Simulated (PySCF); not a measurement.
Someone meant to run B3LYP/6-31G, IEF-PCM(water) (PySCF) on H$_{9}$PSi$_{3}$, charge -1, doublet, geometry from GFN2-xTB (a state made from the parent by changing its charge; the spin is typed, not shown lowest).

PySCF was given this input:
```python
from pyscf import gto, scf, dft, solvent

mol = gto.Mole()
mol.atom = '''
    Si   -0.65263975    1.68133783   -0.86869929
    P     0.38627213   -0.22878374   -0.73378205
    Si    1.57182964    0.02483250    1.49584950
    Si   -1.23673713   -1.51044360   -0.04996071
    H     0.06187566    2.54145803   -1.82127057
    H    -0.78275401    2.46138876    0.37909243
    H    -2.02797416    1.54481592   -1.37623539
    H     2.72306789    0.75657688    0.93916128
    H     1.94377504   -1.40168390    1.54872576
    H     1.69309529    0.38354969    2.95215634
    H    -0.94118413   -2.89484361   -0.44188219
    H    -2.53190966   -1.16781196   -0.65880013
    H    -1.48641234   -1.53186793    1.40513036
'''
mol.basis = '6-31g'
mol.charge = -1
mol.spin = 1
mol.verbose = 4
mol.build()

mf = dft.UKS(mol)
mf.xc = 'b3lyp'
mf = mf.PCM()
mf.with_solvent.method = 'IEF-PCM'
mf.with_solvent.eps = 1.78
mf.kernel()
```

It wrote (shortened):

```
PySCF version 2.14.0

[INPUT] verbose = 4
[INPUT] num. atoms = 13
[INPUT] num. electrons = 67
[INPUT] charge = -1
[INPUT] spin (= nelec alpha-beta = 2S) = 1
[INPUT] symmetry False subgroup None
[INPUT] Mole.unit = angstrom
[INPUT] Symbol           X                Y                Z      unit          X                Y                Z       unit  Magmom
[...]
nuclear repulsion = 339.777341161951
number of shells = 46
number of NR pGTOs = 220
number of NR cGTOs = 70
basis = 6-31g
ecp = {}

******** <class 'pyscf.solvent._attach_solvent.PCMUKS'> ********
method = PCMUKS
initial guess = minao
damping factor = 0
level_shift factor = 0
DIIS = <class 'pyscf.scf.diis.CDIIS'>
diis_start_cycle = 1
diis_space = 8
diis_damp = 0
SCF conv_tol = 1e-09
SCF conv_tol_grad = None
SCF max_cycles = 50
direct_scf = True
direct_scf_tol = 1e-13
number electrons alpha = 34  beta = 33
XC library pyscf.dft.libxc version 7.1.2
    S. Lehtola, C. Steigemann, M. J. T. Oliveira, and M. A. L. Marques,  SoftwareX 7, 1–5 (2018)
XC functionals = b3lyp
    P. J. Stephens, F. J. Devlin, C. F. Chabalowski, and M. J. Frisch,  J. Phys. Chem. 98, 11623 (1994)
radial grids:
    Treutler-Ahlrichs [JCP 102, 346 (1995); DOI:10.1063/1.469408] (M4) radial grids

becke partition: Becke, JCP 88, 2547 (1988); DOI:10.1063/1.454033
pruning grids: <function nwchem_prune>
grids dens level: 3
symmetrized grids: False
atomic radii adjust function: <function treutler_atomic_radii_adjust>
small_rho_cutoff = 0
******** <class 'pyscf.solvent.pcm.PCM'> (In testing) ********

WARN: PCM is an experimental feature. It is still in testing.
Features and APIs may be changed in the future.

lebedev_order = 29 (302 grids per sphere)
eps = 1.78
frozen = False
Set gradient conv threshold to 3.16228e-05
tot grids = 164992
PCM E_diel = -0.000204962962268656
Solvent Energy = -0.000204962962268656
init E= -1215.0026591523

PCM E_diel = -0.0345943135361219
Solvent Energy = -0.0345943135361219
cycle= 1 E= -1215.11327452263  delta_E= -0.111  |g|= 0.172  |ddm|= 2.64
PCM E_diel = -0.0299578656191896
Solvent Energy = -0.0299578656191896
cycle= 2 E= -1215.10644687731  delta_E= 0.00683  |g|=  0.2  |ddm|= 1.16
PCM E_diel = -0.0317675616747367
Solvent Energy = -0.0317675616747367
cycle= 3 E= -1215.14070114875  delta_E= -0.0343  |g|= 0.021  |ddm|= 0.657
PCM E_diel = -0.031580970931499
Solvent Energy = -0.031580970931499
cycle= 4 E= -1215.14106376296  delta_E= -0.000363  |g|= 0.00703  |ddm|= 0.0713
PCM E_diel = -0.0315794630111392
Solvent Energy = -0.0315794630111392
cycle= 5 E= -1215.14111506214  delta_E= -5.13e-05  |g|= 0.00133  |ddm|= 0.0212
PCM E_diel = -0.0315822860306224
Solvent Energy = -0.0315822860306224
cycle= 6 E= -1215.14111743311  delta_E= -2.37e-06  |g|= 0.000306  |ddm|= 0.00672
PCM E_diel = -0.0315804866059651
Solvent Energy = -0.0315804866059651
cycle= 7 E= -1215.1411176379  delta_E= -2.05e-07  |g|= 9.05e-05  |ddm|= 0.00215
PCM E_diel = -0.0315805729598674
Solvent Energy = -0.0315805729598674
cycle= 8 E= -1215.14111765109  delta_E= -1.32e-08  |g|= 2.96e-05  |ddm|= 0.000498
PCM E_diel = -0.0315805104778568
Solvent Energy = -0.0315805104778568
cycle= 9 E= -1215.14111765205  delta_E= -9.63e-10  |g|= 8.27e-06  |ddm|= 9.58e-05
PCM E_diel = -0.0315805844854527
Solvent Energy = -0.0315805844854527
Extra cycle  E= -1215.1411176521  delta_E= -5.07e-11  |g|= 6.03e-06  |ddm|= 4.23e-05
converged SCF energy = -1215.1411176521  <S^2> = 0.75198726  2S+1 = 2.0019863
```

Task: Why isn't this the intended calculation, and what should change?

Result: The optical dielectric constant of water was typed for the static one. The run ends without an error, but with the wrong result: -1215.14112 Eh against -1215.18290 Eh for the correct input (26.22 kcal/mol). Mend: 78.3553.
```diff
 mf.with_solvent.method = 'IEF-PCM'
-mf.with_solvent.eps = 1.78
+mf.with_solvent.eps = 78.3553
 mf.kernel()
```
